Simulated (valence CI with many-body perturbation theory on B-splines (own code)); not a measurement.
**E1 transitions of Bh V**

Method: valence CI with perturbative core correlation (CI+MBPT): three valence electrons over a frozen Dirac-Fock core [Rn] 5f14, a basis of 7 s, 7 p, 8 d, 6 f, 4 g, 1 h functions for each j, with the one-electron correlation potential Σ1 (screened to all orders), the two-electron term Σ2, the three-electron term Σ3, Breit, model QED; selected single and double excitations, second order for the rest, scaled by the run's own slope (own B-spline code, finite nucleus).

No measured spectrum was set against this ion. As an estimate, terms of the open shell hold to 2 to 4 % of their energy, and close levels can change places; different configurations can be misplaced against each other by 1,000 to 8,000 cm⁻¹. The list stops below the first excitations out of the core.

Lines 151 to 200 of 600 in falling wavelength, among levels below 214970 cm⁻¹, chosen from the strongest by gf and those to the six lowest levels. Wavelengths and rates use the calculated energies, so an error of 2000 cm⁻¹ moves a line at 1067 Å by 2.1 % and its rate by three times that or more. Electric multipoles are in the length gauge, E1 and E2 with the static RPA response of the core. Weak lines are less certain than strong ones. Lines between different terms over intervals too small for the method are left out, as are lines whose strength nearly cancels. Where a level lies close to another of its J and parity, the split of strength between their lines is uncertain. The highest levels of a list are the least certain.

Levels are named by their leading jj configuration (3d3/2^4 stands for four electrons in 3d with j = 3/2), which in mixed levels can hold well under half, so a name can repeat and another be missing. Letters in brackets count levels of one name in rising energy.

| λ vac (Å) | Upper | Lower | A (s⁻¹) | S (a.u.) with core polarisation | S without |
| --- | --- | --- | --- | --- | --- |
| 1067 | (6d3/2^2 7p1/2) J=3/2 | (6d3/2^3) J=3/2 | 1.36e+09 | 3.28e+00 | 4.45e+00 |
| 1062 | (6d3/2 6d5/2 7p1/2) J=7/2 [a] | (6d3/2^2 6d5/2) J=5/2 [a] | 2.58e+08 | 1.22e+00 | 1.67e+00 |
| 1062 | (6d5/2 7s 7p1/2) J=5/2 [b] | (6d3/2 6d5/2 7s) J=7/2 [b] | 2.92e+08 | 1.04e+00 | 1.51e+00 |
| 1062 | (6d3/2 7s 7p3/2) J=7/2 | (6d5/2^2 7s) J=5/2 [b] | 1.34e+08 | 6.35e-01 | 7.99e-01 |
| 1062 | (6d5/2^2 7p1/2) J=9/2 | (6d3/2 6d5/2 7s) J=7/2 [a] | 1.90e+08 | 1.12e+00 | 1.51e+00 |
| 1060 | (6d3/2 7s 7p1/2) J=3/2 [b] | (6d3/2 6d5/2^2) J=1/2 | 1.11e+08 | 2.60e-01 | 3.58e-01 |
| 1056 | (6d5/2^2 7p1/2) J=5/2 | (6d3/2 6d5/2 7s) J=5/2 [a] | 1.51e+08 | 5.25e-01 | 7.37e-01 |
| 1054 | (6d3/2 7s 7p3/2) J=7/2 | (6d5/2^2 7s) J=7/2 | 5.61e+07 | 2.59e-01 | 3.32e-01 |
| 1054 | (6d3/2 6d5/2 7p1/2) J=5/2 [a] | (6d3/2^2 6d5/2) J=5/2 [a] | 5.43e+08 | 1.88e+00 | 2.58e+00 |
| 1051 | (6d5/2^2 7p1/2) J=3/2 | (6d3/2 6d5/2 7s) J=5/2 [a] | 3.11e+08 | 7.14e-01 | 9.84e-01 |
| 1050 | (6d3/2 6d5/2 7p1/2) J=9/2 | (6d3/2^2 6d5/2) J=9/2 | 8.73e+08 | 5.00e+00 | 6.90e+00 |
| 1049 | (6d3/2 6d5/2 7p1/2) J=3/2 [a] | (6d3/2^2 6d5/2) J=3/2 | 1.11e+08 | 2.54e-01 | 3.49e-01 |
| 1049 | (6d3/2^2 7d5/2) J=5/2 | (6d3/2 7s 7p1/2) J=3/2 [a] | 8.88e+07 | 3.03e-01 | 3.61e-01 |
| 1048 | (6d3/2 6d5/2 7p3/2) J=5/2 [a] | (6d3/2 6d5/2 7s) J=5/2 [c] | 2.29e+08 | 7.81e-01 | 1.02e+00 |
| 1046 | (6d3/2 6d5/2 7p3/2) J=7/2 [a] | (6d3/2 6d5/2 7s) J=5/2 [c] | 1.68e+08 | 7.62e-01 | 9.69e-01 |
| 1045 | (6d3/2 7s 7p1/2) J=3/2 [a] | (6d3/2^2 7s) J=3/2 | 8.02e+08 | 1.81e+00 | 2.54e+00 |
| 1044 | (6d3/2 6d5/2 7p3/2) J=3/2 [a] | (6d3/2 6d5/2 7s) J=5/2 [c] | 3.18e+08 | 7.13e-01 | 8.78e-01 |
| 1039 | (6d5/2^2 7p3/2) J=3/2 [b] | (6d5/2 7s^2) J=5/2 | 2.92e+08 | 6.48e-01 | 8.44e-01 |
| 1039 | (6d3/2 6d5/2 7p1/2) J=1/2 | (6d3/2^2 6d5/2) J=1/2 | 3.38e+08 | 3.74e-01 | 5.23e-01 |
| 1039 | (6d3/2 6d5/2 7p1/2) J=5/2 [b] | (6d3/2^2 6d5/2) J=7/2 | 4.45e+08 | 1.48e+00 | 2.08e+00 |
| 1038 | (6d3/2 7s 7p3/2) J=3/2 [b] | (6d5/2^2 7s) J=3/2 | 3.67e+08 | 8.09e-01 | 1.02e+00 |
| 1030 | (6d3/2 6d5/2 7p1/2) J=9/2 | (6d3/2^2 6d5/2) J=7/2 | 1.18e+08 | 6.39e-01 | 8.70e-01 |
| 1029 | (6d3/2 6d5/2 7p3/2) J=3/2 [c] | (6d5/2^3) J=3/2 | 6.16e+08 | 1.32e+00 | 1.72e+00 |
| 1029 | (6d3/2^2 7d5/2) J=9/2 | (6d3/2 6d5/2 7p1/2) J=7/2 [b] | 1.21e+08 | 6.49e-01 | 7.46e-01 |
| 1027 | (6d5/2^2 7p3/2) J=3/2 [b] | (6d5/2^2 7s) J=1/2 | 5.45e+08 | 1.17e+00 | 1.56e+00 |
| 1027 | (6d5/2^2 7p3/2) J=9/2 | (6d5/2^2 7s) J=7/2 | 7.81e+08 | 4.17e+00 | 5.39e+00 |
| 1025 | (6d5/2^2 7p1/2) J=7/2 | (6d3/2 6d5/2^2) J=9/2 | 3.03e+08 | 1.29e+00 | 1.81e+00 |
| 1023 | (6d3/2 6d5/2 7p3/2) J=1/2 [a] | (6d3/2 6d5/2 7s) J=3/2 [c] | 5.43e+08 | 5.75e-01 | 7.58e-01 |
| 1022 | (6d3/2 6d5/2 7p1/2) J=7/2 [b] | (6d3/2^2 6d5/2) J=9/2 | 5.14e+08 | 2.17e+00 | 2.99e+00 |
| 1022 | (6d5/2 7s 7p3/2) J=7/2 [a] | (6d5/2 7s^2) J=5/2 | 2.74e+08 | 1.15e+00 | 1.44e+00 |
| 1020 | (6d5/2 7s 7p1/2) J=7/2 | (6d3/2 6d5/2 7s) J=9/2 | 7.01e+08 | 2.94e+00 | 4.09e+00 |
| 1018 | (6d3/2 6d5/2 7p1/2) J=5/2 [b] | (6d3/2^2 6d5/2) J=3/2 | 1.71e+07 | 5.33e-02 | 7.75e-02 |
| 1014 | (6d3/2 6d5/2 7p3/2) J=3/2 [b] | (6d3/2 6d5/2 7s) J=3/2 [c] | 1.60e+08 | 3.28e-01 | 4.80e-01 |
| 1014 | (6d3/2 6d5/2 7p1/2) J=1/2 | (6d3/2^2 6d5/2) J=3/2 | 1.03e+09 | 1.06e+00 | 1.47e+00 |
| 1013 | (6d3/2 6d5/2 7p3/2) J=5/2 [d] | (6d5/2^2 7s) J=5/2 [a] | 9.02e+07 | 2.77e-01 | 3.62e-01 |
| 1012 | (6d3/2 6d5/2 7p3/2) J=9/2 [b] | (6d3/2 6d5/2 7s) J=7/2 [b] | 9.81e+08 | 5.02e+00 | 6.28e+00 |
| 1011 | (6d5/2^2 7p3/2) J=3/2 [a] | (6d3/2 7s^2) J=3/2 | 3.70e+08 | 7.53e-01 | 9.90e-01 |
| 1009 | (6d3/2 6d5/2 7p3/2) J=5/2 [c] | (6d3/2 6d5/2 7s) J=7/2 [b] | 1.73e+08 | 5.26e-01 | 7.05e-01 |
| 1009 | (6d5/2^2 7p1/2) J=7/2 | (6d3/2^2 6d5/2) J=5/2 [b] | 7.74e+07 | 3.14e-01 | 4.25e-01 |
| 1009 | (6d5/2^2 7p1/2) J=9/2 | (6d3/2 6d5/2^2) J=9/2 | 4.78e+08 | 2.42e+00 | 3.36e+00 |
| 1008 | (6d5/2 7s 7p1/2) J=5/2 [a] | (6d3/2 6d5/2^2) J=5/2 | 1.54e+08 | 4.67e-01 | 6.20e-01 |
| 1008 | (6d3/2 6d5/2 7p1/2) J=3/2 [a] | (6d3/2^2 6d5/2) J=5/2 [a] | 3.17e+08 | 6.40e-01 | 8.85e-01 |
| 1008 | (6d5/2^2 7p1/2) J=5/2 | (6d3/2 6d5/2^2) J=3/2 | 2.82e+08 | 8.56e-01 | 1.17e+00 |
| 1008 | (6d3/2 6d5/2 7p3/2) J=7/2 [b] | (6d3/2 6d5/2 7s) J=5/2 [c] | 6.52e+08 | 2.63e+00 | 3.30e+00 |
| 1006 | (6d3/2^2 7d5/2) J=7/2 | (6d3/2 6d5/2 7p1/2) J=9/2 | 9.95e+07 | 4.01e-01 | 4.62e-01 |
| 1006 | (6d3/2 6d5/2 7p3/2) J=7/2 [c] | (6d3/2 6d5/2 7s) J=7/2 [b] | 2.35e+08 | 9.44e-01 | 1.27e+00 |
| 1004 | (6d3/2 7s 7p3/2) J=5/2 [b] | (6d5/2^2 7s) J=3/2 | 1.03e+08 | 3.10e-01 | 3.94e-01 |
| 1004 | (6d3/2 7s 7p1/2) J=5/2 | (6d3/2^2 7s) J=5/2 | 4.28e+08 | 1.28e+00 | 1.83e+00 |
| 1004 | (6d5/2^2 7p1/2) J=3/2 | (6d3/2 6d5/2^2) J=3/2 | 5.18e+08 | 1.03e+00 | 1.41e+00 |
| 1003 | (6d3/2 6d5/2 7p3/2) J=7/2 [a] | (6d3/2 6d5/2 7s) J=5/2 [b] | 1.29e+08 | 5.13e-01 | 6.81e-01 |

Cost: the calculation behind this took 1.8 min on one thread of Intel Xeon at 2.3 GHz. The host was shared with other jobs.
